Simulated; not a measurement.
Isomers of CH8O2Si2, relaxed with PBE0-D4/def2-TZVP; electronic energies, one conformer each and not always the lowest. Functionals use def2-TZVPP; CBS adds triple-zeta CCSD(T) − MP2 to the MP2 limit of def2-TZVPP and def2-QZVPP.

**Question.** Order them by energy at frozen-core CCSD(T)/CBS, lowest first. (An estimate is asked.)
A. `C[SiH](O)[SiH2]O`
B. `CO[SiH](O)[SiH3]`
C. `C[SiH](O)O[SiH3]`

**Answer.** C (0.0 kcal/mol), A (35.8 kcal/mol), B (53.0 kcal/mol).

**Question.** How do HF/CBS(def2), ωB97M-V, B3LYP-D4, PBE-D4 place them (kcal/mol, against `C[SiH](O)O[SiH3]`)? (Best estimate.)

**Answer.** The program gave:
```json
{"isomer": "`CO[SiH](O)[SiH3]`", "HF/CBS(def2)": "56.4", "ωB97M-V": "53.1", "B3LYP-D4": "50.8", "PBE-D4": "45.4"}
{"isomer": "`C[SiH](O)[SiH2]O`", "HF/CBS(def2)": "43.1", "ωB97M-V": "36.1", "B3LYP-D4": "35.3", "PBE-D4": "28.8"}
```

B3LYP here is the variant with VWN-RPA as its local correlation; programs differ in this.

Wall times of runs on species here: CCSD(T)/def2-TZVPP single point (3 runs), 6.5 s to 5.9 min each. They ran on 2 to 4 threads of AMD EPYC 7R13 or Arm Neoverse V2 (where recorded), plus one NVIDIA H100 GPU for one of the runs. Some shared hosts and GPUs; development build.
